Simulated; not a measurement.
Results of a calculation; reference values are marked as such.
Pd XI, configuration [Kr].

Level of theory: Dirac Kohn-Sham, PBE, spin-unpolarised, spherical densities, finite nucleus; Fermi nuclear charge, rms radius 4.5318 fm (a radial shooting solver on a logarithmic mesh with Libxc functionals).

Energy parts (hartree):
total: -5018.03249
kinetic: 5243.28571
electron-nucleus: -11896.18537
Hartree: 1772.21140
exchange-correlation: -137.34423

Orbitals (lengths in bohr, moments of r in powers of bohr; <r^-3> diverges for s and p1/2; r(max) is where P^2 peaks):
orbital	occ.	eigenvalue (hartree)	<r^4>	<r^-3>	r(max)	<1/r>	small-component weight
1s1/2	2	-894.9425	4.884e-06	-	0.02065	48.24	2.83e-02
2s1/2	2	-137.0243	0.0008725	-	0.1169	11.09	5.91e-03
2p1/2	2	-127.6403	0.0005705	-	0.09052	11.07	5.92e-03
2p3/2	4	-121.7830	0.0006535	3252	0.09468	10.43	5.69e-03
3s1/2	2	-30.62492	0.04100	-	0.3414	3.876	1.66e-03
3p1/2	2	-26.92653	0.04075	-	0.3278	3.781	1.60e-03
3p3/2	4	-25.89712	0.04538	580.8	0.3375	3.626	1.54e-03
3d3/2	4	-19.37015	0.04125	88.85	0.2796	3.463	1.43e-03
3d5/2	6	-19.16361	0.04267	83.88	0.2824	3.423	1.41e-03
4s1/2	2	-9.78740	1.100	-	0.8262	1.575	4.79e-04
4p1/2	2	-8.54745	1.341	-	0.8540	1.487	4.39e-04
4p3/2	4	-8.33953	1.458	118.3	0.8739	1.445	4.26e-04
4d3/2	0	-6.31884	2.275	15.26	0.9389	1.272	3.46e-04
4d5/2	0	-6.28365	2.326	14.43	0.9449	1.263	3.43e-04
5s1/2	0	-4.57437	14.87	-	1.701	0.7953	1.89e-04

The highest occupied level is 4p3/2 at -226.93 eV. The density falls to 0.001 e/bohr^3 at r = 2.14 bohr.

Time and hardware: the calculation behind this took 0.1 s of wall time on one thread (processor not recorded).
